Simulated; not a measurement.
Species: Rf0.5+. Configuration: [Rn] 5f14 7s2 7p1.5 (fractional occupations, a model configuration). Calculated with a radial shooting solver on a logarithmic mesh with Libxc functionals: Dirac Kohn-Sham, PBEsol, spin-unpolarised, spherical densities, finite nucleus; open shells are shared between the two j in proportion to 2j + 1; Fermi nuclear charge, rms radius 5.95 fm (estimated from 0.836 A^(1/3) + 0.57 fm).

Normalised radial functions P(r) = r R(r) (large component), r in bohr:

```
   r/bohr * 6p3/2, o 7s1/2 (the largest magnitude, 0.943, reaches the edge; | marks zero, & curves that meet)
0.0007894                             *o
 0.001096                             *o
 0.001521                             *o
 0.002112                             *o
 0.002932                             * o
  0.00407                             |*o
 0.005604                             |&
  0.00778                             |o*
   0.0108                             o  *
  0.01499                            o|   *
  0.02081                           o |    *
  0.02889                           o |    *
  0.04011                           o |   *
  0.05523                            *|o
  0.07667                       *     |  o
   0.1064                      *      |  o
   0.1478                            o*
   0.2051                         o   |        *
   0.2847                             o      *
   0.3953                     *       |     o
   0.5443               *             |  o
   0.7556                      o      | *
    1.049                     o       |                     *
    1.456                             |  o                       *
    2.021                             |               o*
    2.806                             |      *           o
    3.895                             |*           o
    5.364                             *    o
    7.447                             *o
    10.34                             &
    14.35                             &
```

6p3/2: eigenvalue -37.349 eV, 4 radial nodes at r = 0.0534, 0.149, 0.335, 0.736 bohr, <r> = 1.52 bohr, 90 % of the charge inside 2.20 bohr. 7s1/2: eigenvalue -11.359 eV, 6 radial nodes at r = 0.0121, 0.0516, 0.133, 0.289, 0.598, 1.36 bohr, <r> = 2.99 bohr, 90 % of the charge inside 4.33 bohr.

The run behind this took 0.2 s of wall time on one thread (processor not recorded).
